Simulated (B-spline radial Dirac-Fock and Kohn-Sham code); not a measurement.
# X-ray lines that fill the 2p3/2 vacancy in Sg³⁺

System: seaborgium as Sg³⁺ in the configuration [Rn] 5f14 6d3 (predicted ground configuration).

The computed values come from a radial atomic solver: a relativistic independent-particle model: LDA orbitals of the hole state, radiative multipoles to third order, Auger rates from the Coulomb interaction with a continuum orbital, Dirac-Fock energies.

```csv
line,multipole,energy (eV),width (meV),share (%)
Lℓ,E1,15189.1,383,5.54
L3-M2,E2,15665.5,5.17,0.0747
L3-M3,E2,17557.5,4.90,0.0708
Lα2,E1,18281.6,511,7.38
Lα1,E1,18623.3,4470,64.7
Lβ6,E1,21472.1,99.4,1.44
L3-N3,E2,22228.5,1.41,0.0204
Lβ15,E1,22578.0,108,1.56
Lβ2,E1,22668.6,1010,14.6
L3-N6,E2,23129.6,2.32,0.0335
L3-N7,E2,23154.9,12.5,0.181
Lβ7,E1,23315.4,28.4,0.410
L3-O4,E1,23699.3,24.6,0.355
Lβ5,E1,23720.4,231,3.33
L3-P1,E1,23823.2,6.22,0.0900
L3-O7,E2,23890.5,2.26,0.0327
L3-P5,E1,23920.6,7.28,0.105
```

The listed lines hold 100.0 % of the radiative rate. The radiative width is 6.92 eV in the length form and 7.02 eV in the velocity form; the two differ because the transition energies are not eigenvalue differences of the potential that gave the orbitals.
